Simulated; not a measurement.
Calculated with an electronic-structure code (gas phase, PBE0-D4/def2-TZVP geometries, no zero-point term in ΔE). CCSD(T)/CBS adds triple-zeta CCSD(T) − MP2 to the extrapolated MP2 energy (def2 sets, frozen cores). This one scheme is used for every species. DFT in def2-TZVPP. B3LYP here is the variant with VWN-RPA as its local correlation; programs differ in this. HSE06 is defined as in plane-wave codes. For Ga outer-core shells are correlated without core-valence functions, which leaves a few kJ/mol of doubt a bond. Scalar relativity is left out up to krypton. One conformer a species, not always the lowest.

Consider the formal hydrolysis of a C–N bond: `C=[C](N)[GaH2]` + H₂O → `C=[C](O)[GaH2]` + NH₃.

| level | ΔE (kcal/mol) | difference from CCSD(T)/CBS |
| --- | --- | --- |
| PBE-D4 | 4.3 | -0.6 |
| revPBE-D4 | 4.7 | -0.2 |
| r2SCAN-D4 | 4.0 | -0.9 |
| B97M-V | 3.1 | -1.8 |
| B3LYP-D4 | 4.4 | -0.5 |
| r2SCANh-D4 | 4.3 | -0.6 |
| r2SCAN0-D4 | 4.7 | -0.2 |
| HSE06-D4 | 4.9 | 0.0 |
| BHLYP-D4 | 4.7 | -0.2 |
| CAM-B3LYP-D4 | 4.1 | -0.8 |
| ωB97X-V | 3.8 | -1.1 |
| ωB97M-V | 4.0 | -0.9 |
| B2PLYP | 4.1 | -0.8 |
| PBE-QIDH | 5.2 | 0.3 |
| PBE | 3.8 | -1.1 |
| revPBE | 3.3 | -1.6 |
| BLYP | 2.8 | -2.1 |
| r2SCAN | 3.9 | -1.0 |
| PBE0 | 4.5 | -0.4 |
| B3LYP | 3.6 | -1.3 |
| r2SCANh | 4.2 | -0.7 |
| r2SCAN0 | 4.6 | -0.3 |
| HSE06 | 4.5 | -0.4 |
| BHLYP | 4.0 | -0.9 |
| CAM-B3LYP | 3.7 | -1.2 |
| LC-ωPBE | 4.4 | -0.5 |
| RPA@PBE/def2-TZVPP | 3.6 | -1.3 |
| HF/def2-SVP | 3.6 | -1.3 |
| MP2/def2-SVP | 4.7 | -0.2 |
| CCSD/def2-SVP | 3.6 | -1.3 |
| CCSD(T)/def2-SVP | 3.5 | -1.4 |
| HF/def2-TZVPP | 3.5 | -1.4 |
| MP2/def2-TZVPP | 5.6 | 0.7 |
| SCS-MP2/def2-TZVPP | 4.6 | -0.3 |
| CCSD/def2-TZVPP | 4.2 | -0.7 |
| CCSD(T)/def2-TZVPP | 4.2 | -0.7 |
| HF/def2-QZVPP | 3.5 | -1.4 |
| SCS-MP2/def2-QZVPP | 5.0 | 0.1 |
| HF/CBS(def2) | 3.5 | -1.4 |
| CCSD/CBS(def2) | 4.9 | 0.0 |
| CCSD(T)/CBS | 4.9 | 0 |

Q: What do rigid-rotor, harmonic-oscillator terms from PBE0-D4/def2-TZVP frequencies (298.15 K, 1 bar) make of the CCSD(T)/CBS value? (An estimate is asked.)

A: the program gave: ΔZPE = +0.5 kcal/mol, ΔH = +5.2 kcal/mol, ΔS = 0 J/(mol·K), ΔG = +5.2 kcal/mol.

Largest T1 diagnostic among the species: 0.013.

In def2-TZVPP, CCSD(T) changes the Hartree–Fock value by +0.7 kcal/mol (the triples alone add −0.0 kcal/mol) and MP2 changes it by +2.2 kcal/mol. Leaving LDA and LC-ωPBE aside and taking each functional with its dispersion term where it has one, the values spread over 2.1 kcal/mol, from B97M-V to PBE-QIDH. LDA lies +1.3 kcal/mol from PBE without D4. At CCSD(T), def2-SVP lies −1.4 kcal/mol from the extrapolated value and def2-TZVPP −0.7 kcal/mol.

CCSD(T)/CBS has its own doubt, a few kJ/mol and more with outer-core shells, so smaller differences from it don't rank the levels.

Wall-clock times of runs on species here (3 to 10 atoms): revPBE-D4/def2-TZVPP single point (4 runs), 0.2 to 2.2 s each; CAM-B3LYP-D4/def2-TZVPP single point (4 runs), 0.25 to 3.7 s each; r2SCAN0-D4/def2-TZVPP single point (4 runs), 0.4 to 5 s each; B97M-V/def2-TZVPP single point (4 runs), 0.55 to 8.5 s each; wB97M-V/def2-TZVPP single point (4 runs), 0.55 to 11 s each; PBE0-D4/def2-TZVP vibrational analysis (4 runs), 0.8 s to 2.3 min each. They ran on 2 to 4 threads of various AMD EPYC and Arm Neoverse processors (where recorded). Some hosts were shared, and the program was a development build.
